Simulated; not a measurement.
A set of 12 reactions (redistribution), with CCSD(T)/CBS values in kJ/mol:

```json
{"reaction": "`[GeH3][GeH3]` + `C[S][Ge]([CH3])([F])[F]` → `[CH3][GeH2][GeH3]` + `C[S][GeH]([F])[F]`", "ΔE": "23.0"}
{"reaction": "`SB(Cl)Br` + `C=[CH][AlH][NH2]` → `NB(S)Br` + `C=[CH][AlH][Cl]`", "ΔE": "-112.3"}
{"reaction": "`C[CH2][AlH][OH]` + `CCOBS` → `C[CH2][AlH][SH]` + `CCOBO`", "ΔE": "-43.4"}
{"reaction": "`[OH][Al]([SiH3])[SnH3]` + `B[SiH2]Cl` → `[OH][AlH][SiH3]` + `B[SiH](Cl)[SnH3]`", "ΔE": "14.0"}
{"reaction": "`NC[SiH2]O` + `OC[BH][AlH2]` → `NC[SiH2][AlH2]` + `OBCO`", "ΔE": "-82.7"}
{"reaction": "`[F][SbH][SeH]` + `O[SiH]([SiH3])[GaH2]` → `[GaH2][SbH][SeH]` + `O[SiH](F)[SiH3]`", "ΔE": "-168.7"}
{"reaction": "`OPN[SiH3]` + `SC[SiH2][SeH]` → `OP[SiH2][SeH]` + `[SiH3]NCS`", "ΔE": "85.3"}
{"reaction": "`C[SiH](C)[AlH][NH2]` + `NC([SiH3])[SiH2]Cl` → `C[SiH](C)[AlH][Cl]` + `N[SiH2]C(N)[SiH3]`", "ΔE": "-20.9"}
{"reaction": "`O[SiH2]O[SiH2]S` + `[SiH3]O[SiH2][SiH3]` → `O[SiH2][SiH2]O[SiH3]` + `[SiH3]O[SiH2]S`", "ΔE": "39.2"}
{"reaction": "`[CH3][Ti]([OH])([OH])[Cl]` + `[NH2][W](=[O])(=[S])[Cl]` → `[OH][Ti]([OH])([Cl])[Cl]` + `[CH3][W]([NH2])(=[O])=[S]`", "ΔE": "-39.5"}
{"reaction": "`C=C[C](=C)[AlH2]` + `[SiH3]B([SiH3])[SiH3]` → `[AlH2][B]([SiH3])[SiH3]` + `C=CC(=C)[SiH3]`", "ΔE": "5.4"}
{"reaction": "`FBB[SiH3]` + `C[SiH2]BCl` → `[SiH3][SiH2]BCl` + `CBBF`", "ΔE": "-23.6"}
```

Calculated with an electronic-structure code (gas phase, PBE0-D4/def2-TZVP geometries, no zero-point term in ΔE). CBS: MP2 limit from def2 TZ/QZ plus the TZ coupled-cluster correction, frozen cores. Functionals use def2-TZVPP. B3LYP here is the variant with VWN-RPA as its local correlation; programs differ in this. Elements past krypton have def2 core potentials. For Br, Ga, Ge, Sb, Se, Sn, Ti, W outer-core shells are correlated without core-valence functions, which leaves a few kJ/mol of doubt a bond. Scalar relativity is left out up to krypton. One conformer a species, not always the lowest.

Q: Give the mean, mean absolute and largest difference (level minus CCSD(T)/CBS, kJ/mol) for: PBE-D4, PBE0-D4, B3LYP-D4, ωB97X-V, ωB97M-V, B2PLYP, r2SCAN, B3LYP, HF/def2-TZVPP, MP2/def2-TZVPP, SCS-MP2/def2-TZVPP, CCSD/def2-TZVPP, HF/def2-QZVPP, CCSD/CBS(def2). (Estimate.)

A: Computed: 
```csv
level,mean,mean absolute,largest
PBE-D4,-2.8,8.8,25.8
PBE0-D4,-3.1,4.9,-12.5
B3LYP-D4,-0.3,3.0,10.4
ωB97X-V,0.7,3.0,10.8
ωB97M-V,-0.1,1.8,-3.5
B2PLYP,-0.3,1.9,4.9
r2SCAN,-1.7,4.1,-11.3
B3LYP,-0.2,4.0,10.5
HF/def2-TZVPP,0.9,12.6,67.9
MP2/def2-TZVPP,-1.0,3.9,-17.9
SCS-MP2/def2-TZVPP,0.8,3.5,-11.2
CCSD/def2-TZVPP,-0.3,2.8,13.6
HF/def2-QZVPP,1.5,12.2,67.6
CCSD/CBS(def2),0.8,2.5,12.0
```

The largest T1 diagnostic in the set is 0.024, for `[OH][Ti]([OH])([Cl])[Cl]` (customary mark 0.02).

CCSD(T)/CBS is a level of theory with its own doubt, and the functionals carry their triple-zeta basis error, so these figures describe this set and don't rank the functionals.

Wall times of runs on species here (5 to 15 atoms): PBE-D4/def2-TZVPP single point (48 runs), 1.6 to 7 s each on 2 to 4 threads, plus one NVIDIA H100 GPU for 2 of the runs; B3LYP-D4/def2-TZVPP single point (48 runs), 2.2 to 13 s each on 2 to 4 threads, plus one NVIDIA H100 GPU for 2 of the runs; B97M-V/def2-TZVPP single point (36 runs), 3.9 to 26 s each on 2 to 4 threads, plus one NVIDIA H100 GPU for one of the runs; CCSD(T)/def2-QZVPP single point (2 runs), 6.5 to 22 s each on one NVIDIA H100 GPU, with 2 threads; PBE0-D4/def2-TZVP relaxation (48 runs), 8 s to 7.6 min each on 2 to 4 threads, plus one NVIDIA H100 GPU for 2 of the runs; PBE0-D4/def2-TZVP vibrational analysis (36 runs), 45 s to 6.4 min each on 2 to 4 threads, plus one NVIDIA H100 GPU for one of the runs. They ran on various AMD EPYC, Arm Neoverse and Intel Xeon processors (where recorded). Some hosts and some GPUs were shared, so the times are rough. The program was a development build.
